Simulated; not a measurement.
Calculated with an electronic-structure code (gas phase, PBE0-D4/def2-TZVP geometries, no zero-point term in ΔE). CBS: MP2 limit from def2 TZ/QZ plus the TZ coupled-cluster correction, frozen cores. Functionals use def2-TZVPP. B3LYP here is the variant with VWN-RPA as its local correlation; programs differ in this. Each species was taken in one conformer, which may not be the lowest.

Consider the ligand exchange at a B–C bond: `BC(F)[SiH2][SiH3]` + `CN[SiH2]F` → `BN(C)[SiH2]F` + `FC[SiH2][SiH3]`.

```json
{"species": "`BC(F)[SiH2][SiH3]`", "B3LYP energy (Eh)": "-746.69502"}
{"species": "`CN[SiH2]F`", "B3LYP energy (Eh)": "-486.01275"}
{"species": "`BN(C)[SiH2]F`", "B3LYP energy (Eh)": "-511.50077"}
{"species": "`FC[SiH2][SiH3]`", "B3LYP energy (Eh)": "-721.25224"}
```

Q: Work out ΔE.

A: ΔE = (-511.50077) + (-721.25224) − (-746.69502) − (-486.01275) = -0.04524 Eh = -1.23 eV. CCSD(T)/CBS gives -1.25 eV.

Largest T1 diagnostic among the species: 0.014.

From PBE to PBE0 (25 % exact exchange), in def2-TZVPP and without D4, ΔE moves by −0.04 eV. In def2-TZVPP, CCSD(T) changes the Hartree–Fock value by +0.08 eV (the triples alone add +0.01 eV) and MP2 changes it by +0.07 eV.

Wall-clock times of runs on species here (10 to 13 atoms): PBE0-D4/def2-TZVPP single point (4 runs), 1.9 to 3.2 s each on 2 to 4 threads; PBE0-D4/def2-TZVP vibrational analysis, 3.2 min on 2 threads. They ran on various AMD EPYC, Arm Neoverse and Intel Xeon processors. The hosts were shared with other jobs. The program was a development build.
